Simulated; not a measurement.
Results of a calculation; reference values are marked as such.
Species: Rn XX. Configuration: [Kr] 4d10 4f14 5s2 5p5. Level of theory: Dirac Kohn-Sham, exchange-only PBE, spin-unpolarised, spherical densities, finite nucleus; open shells fill j = l - 1/2 first; Fermi nuclear charge, rms radius 5.6915 fm (a radial shooting solver on a logarithmic mesh with Libxc functionals).

Radial electron density D(r) = 4 pi r^2 rho(r):

r (bohr)  D(r) (e/bohr)
0.002236          45.81
0.002935          62.06
0.003821          80.39
0.005016          100.1
0.006584          117.3
0.008573          127.4
0.01125           128.0
0.01465           120.6
0.01923           113.8
0.02525           120.6
0.03287           142.6
0.04315           162.2
0.05664           154.5
0.07375           132.5
0.0968            136.3
0.126             155.5
0.1654            132.4
0.2172            93.48
0.2828            100.4
0.3712            100.0
0.4833            60.92
0.6344            29.95
0.8327            15.23
1.084             4.697
1.423            0.5199
1.868           0.01516

D(r) has 4 maxima, at r = 0.00998, 0.0464, 0.129, 0.327 bohr, and minima at 0.0199, 0.0825, 0.233 bohr, inside which lie 2.04, 11.00, 30.19 electrons.

Time and hardware: the calculation behind this took 0.14 s of wall time on one thread (processor not recorded).
